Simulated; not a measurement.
Problem. Fm IV, configuration [Rn] 5f11. Method: scalar-relativistic Kohn-Sham, r2SCAN, spin-polarised, spherical densities, finite nucleus; open shells are filled with parallel spins first (spin-orbit coupling, left out, can overturn this in heavy ions); meta-GGA in the generalised Kohn-Sham scheme; Fermi nuclear charge, rms radius 5.89 fm (estimated from 0.836 A^(1/3) + 0.57 fm); computed with a radial shooting solver on a logarithmic mesh with Libxc functionals. Some entries of the table are withheld. Estimate them.

orbital  occ.  eigenvalue (hartree)  r(max) (bohr)
1s down     1             -5245.660       0.006917
1s up       1             -5245.660       0.006917
2s up       1             -1016.005        0.04224
2s down     1             -1016.005        0.04224
2p up       3             -816.8024        0.03707
2p down     3             -816.8022        0.03707
3s up       1             -264.6255         0.1203
3s down     1             -264.6018         0.1203
3p up       3             -210.2171         0.1252
3p down     3             -210.1916         0.1252
3d up       5             -168.8385         0.1029
3d down     5             -168.8190         0.1029
4s up       1             -71.70403         0.2669
4s down     1             -71.69344         0.2669
4p up       3             -53.94491         0.2892
4p down     3             -53.93879         0.2892
4d up       5             -38.09897         0.2917
4d down     5             -38.09081         0.2917
4f up       7             -22.10399         0.2500
4f down     7             -22.08493         0.2501
5s up       1             -17.38145         0.5446
5s down     1             -17.31913         0.5440
5p up       3             -11.73117         0.6092
5p down     3             -11.64544         0.6083
5d up       5              -6.29651         0.6781
5d down     5              -6.19643         0.6768
6s up       1                   (1)          1.138
6s down     1                   (2)          1.141
6p up       3              -2.00067          1.373
6p down     3              -1.95611          1.382
5f up       7              -1.32279         0.8174
5f down     4              -1.23118         0.8184

Solution. 
(1) 6s up eigenvalue (hartree): -3.36203
(2) 6s down eigenvalue (hartree): -3.29004

Timing: the calculation behind this took 0.29 s of wall time on one thread (processor not recorded).
